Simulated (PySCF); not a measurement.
Cartesian coordinates in Å; atom numbers follow the order of the lines, from 1:
```xyz
15

B    -2.068   -0.175    0.105
N    -0.691    0.633   -0.229
C     0.475   -0.202   -0.469
C     1.286   -0.649    0.693
C     1.855    0.347   -0.282
H    -2.917    0.698    0.254
H    -2.276   -0.885   -0.872
H    -1.847   -0.812    1.127
H    -0.863    1.219   -1.048
H    -0.507    1.278    0.542
H     0.285   -0.913   -1.276
H     1.662   -1.674    0.691
H     0.986   -0.288    1.682
H     2.636    0.025   -0.976
H     1.956    1.385    0.050
```

Geometry: PBE0-D3(BJ)/def2-SVP; GIAO absolute shieldings from PySCF 2.14, gas phase, non-relativistic, averaged over equivalent atoms.

At B97-2/pcSseg-1 (135 basis functions, 10 s wall time on 1 thread of an Arm Neoverse V2, shared host):
| atoms | σ (ppm) |
| --- | --- |
| B1 | 123.5 |
| N2 | 192.5 |
| C3 | 152.3 |
| C4/C5 | 176.0 |
| H9/H10 | 29.03 |
| H11 | 29.18 |
| H6/H7/H8 | 29.32 |
| H12/H14 | 30.58 |
| H13/H15 | 31.03 |

What do these become at PBE0/IGLO-III?

## Answers


```
   atoms  σ at PBE0/IGLO-III  change
      B1               122.4    -1.1
      N2               193.1    +0.6
      C3               150.9    -1.4
   C4/C5               176.4    +0.4
  H9/H10               28.78   -0.25
     H11               29.02   -0.16
H6/H7/H8               29.30   -0.02
 H12/H14               30.63   +0.05
 H13/H15               30.99   -0.04
```

The largest change is at C3 (three-membered-ring carbon). Cost: 275 basis functions, 36 s wall time on 1 thread of an Arm Neoverse V2, shared host.
